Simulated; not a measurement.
Results of a calculation; reference values are marked as such.
The sulfur ion S2+, configuration [Ne] 3s2 3p(up 2, down 0) (the NIST ground configuration).

Level of theory: non-relativistic Kohn-Sham, BLYP, spin-polarised, spherical densities, point nucleus (a radial shooting solver on a logarithmic mesh with Libxc functionals).

Energy parts (eV):
| part | energy |
|---|---|
| total | -10800.222 |
| kinetic | 10788.128 |
| electron-nucleus | -25355.199 |
| Hartree | 4445.296 |
| exchange-correlation | -678.447 |

Orbitals (lengths in bohr, moments of r in powers of bohr; r(max) is where P^2 peaks; r(90%) holds 90 % of the orbital's charge):
| orbital | occ. | eigenvalue (eV) | r(90%) | <r> | r(max) |
|---|---|---|---|---|---|
| 1s up | 1 | -2425.411 | 0.174 | 0.09730 | 0.06371 |
| 1s down | 1 | -2425.055 | 0.174 | 0.09729 | 0.06371 |
| 2s up | 1 | -235.9314 | 0.754 | 0.4810 | 0.3898 |
| 2s down | 1 | -235.5978 | 0.753 | 0.4809 | 0.3900 |
| 2p up | 3 | -182.3499 | 0.737 | 0.4425 | 0.3255 |
| 2p down | 3 | -181.8822 | 0.737 | 0.4424 | 0.3259 |
| 3s up | 1 | -40.0640 | 2.35 | 1.575 | 1.368 |
| 3s down | 1 | -37.6177 | 2.38 | 1.587 | 1.363 |
| 3p up | 2 | -28.7499 | 2.67 | 1.754 | 1.486 |
| 3p down | 0 | -26.4513 | 2.75 | 1.791 | 1.491 |

The highest occupied level is 3p up at -28.750 eV. The spin density at the nucleus is -0.1412 e/bohr^3 (1s -0.2226, 2s 0.1103, 3s -0.0289), a Fermi contact field of -7.4 T. Summed over all electrons, <r^2> = 14.95 bohr^2, which gives a Langevin (diamagnetic) susceptibility term of -11.8 x 10^-6 cm^3/mol. The density falls to 0.001 e/bohr^3 at r = 3.39 bohr. Virial ratio -V/T = 2.00112. Spin moment in Bohr magnetons: 2. The electron density at the nucleus is 2679 e/bohr^3.

The calculation behind this took 0.08 s on one thread (processor not recorded).
